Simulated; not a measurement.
Basis-set extrapolation for `BC([SiH3])Cl` (PBE0-D4/def2-TZVP geometry, frozen core). Multiplicity 1, RHF reference.

```csv
,def2-TZVPP,def2-QZVPP
HF,-814.501077,-814.526051
MP2 correlation,-0.592226,-0.638473
CCSD(T) correlation,-0.677065,not run
```

Energies in hartree. Use E(X) = E(∞) + A·exp(−7.88·√X) for Hartree–Fock and E(X) = E(∞) + B·X^(−2.97) for correlation, with X = 3 and 4, and add CCSD(T) minus MP2 of the smaller set to the MP2 limit.

What is the CCSD(T) energy at the basis-set limit?

HF limit: -814.526051 + (-0.024974) × 0.13774 = -814.52949. MP2 limit: -0.638473 + (-0.046247) × 0.74074 = -0.67273. Higher-order term: -0.677065 − (-0.592226) = -0.08484. Total: -815.28706 hartree, 286.0 kJ/mol below CCSD(T)/def2-TZVPP.

Wall time of a run on this molecule: PBE0-D4/def2-TZVP vibrational analysis, 4.4 min. It ran on 2 threads of Intel Xeon Platinum 8259CL. Shared host; development build.
